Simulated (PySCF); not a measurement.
This PySCF input asks for the NMR shieldings of `C(/C(=C(/B)OC)Cl)=C/C`, C6H10BClO; the geometry comes from GFN2-xTB.

```python
import basis_set_exchange as bse
import numpy as np
from pyscf import gto, dft
from pyscf.prop import nmr

atoms = """
B    -2.118649   -1.489540    0.467381
C    -1.136013   -0.395758    0.019312
O    -1.466677    0.605731   -0.876079
C    -2.790491    0.695178   -1.338389
C     0.173083   -0.309837    0.439694
Cl    0.782670   -1.473020    1.546320
C     1.048078    0.750365    0.016806
C     2.375606    0.885704    0.143548
C     3.358140   -0.064503    0.735723
H    -1.786661   -2.280340    1.257190
H    -3.201493   -1.557450    0.034939
H    -2.816829    1.586534   -1.964889
H    -3.068571   -0.176582   -1.937932
H    -3.501332    0.808093   -0.514554
H     0.506312    1.539622   -0.488081
H     2.802675    1.803865   -0.238905
H     3.299413   -0.040605    1.824295
H     4.369294    0.208957    0.443101
H     3.161641   -1.087165    0.423057
"""
names = dict.fromkeys(["B", "C", "O", "Cl", "H"], "pcSseg-1")
basis = {el: gto.basis.parse(bse.get_basis(n, elements=[el], fmt="nwchem")) for el, n in names.items()}
mol = gto.M(atom=atoms, basis=basis, charge=0, verbose=0)
mf = dft.RKS(mol, xc="PBE0")
mf.grids.level = 2
mf.grids.alignment = dft.numint.BLKSIZE   # the property module wants whole blocks of grid points
mf.conv_tol = 1e-9
mf.kernel()

calc = nmr.RKS(mf)   # GIAO
C = mf.mo_coeff
Co = C[:, mf.mo_occ > 0]
resp = mf.gen_response(singlet=True, hermi=2)
def vind(x):   # induced exchange potential for any number of trial vectors
    d = np.einsum("pi,xij,qj->xpq", C, 2 * x.reshape(-1, C.shape[1], Co.shape[1]), Co, optimize=True)
    return np.einsum("xpq,pi,qj->xij", resp(d - d.transpose(0, 2, 1)), C, Co, optimize=True).ravel()
mo1, _ = nmr.rhf.solve_mo1(calc, with_cphf=vind)
sigma = calc.kernel(mo1)
for i, s in enumerate(sigma):   # ppm
    print("%2d %-2s %9.2f" % (i, mol.atom_pure_symbol(i), np.trace(s) / 3))
```

Question: What are the results?

Answer: 
```
 0 B      40.56
 1 C      12.02
 2 O     228.46
 3 C     126.16
 4 C      30.18
 5 Cl    711.30
 6 C      57.10
 7 C      37.60
 8 C     166.16
 9 H      24.49
10 H      24.96
11 H      27.56
12 H      27.65
13 H      27.92
14 H      24.34
15 H      25.16
16 H      29.16
17 H      29.90
18 H      28.75
```

These numbers come from an equivalent density-fitted implementation of the same equations, which agrees with the script to about 0.01 ppm for H and up to a few tenths of a ppm for heavy atoms, so last digits may differ.

Size and cost of the density-fitted run: 210 basis functions, 77 s wall time on 1 thread of an Arm Neoverse N1, shared host; peak memory 0.93 GiB.
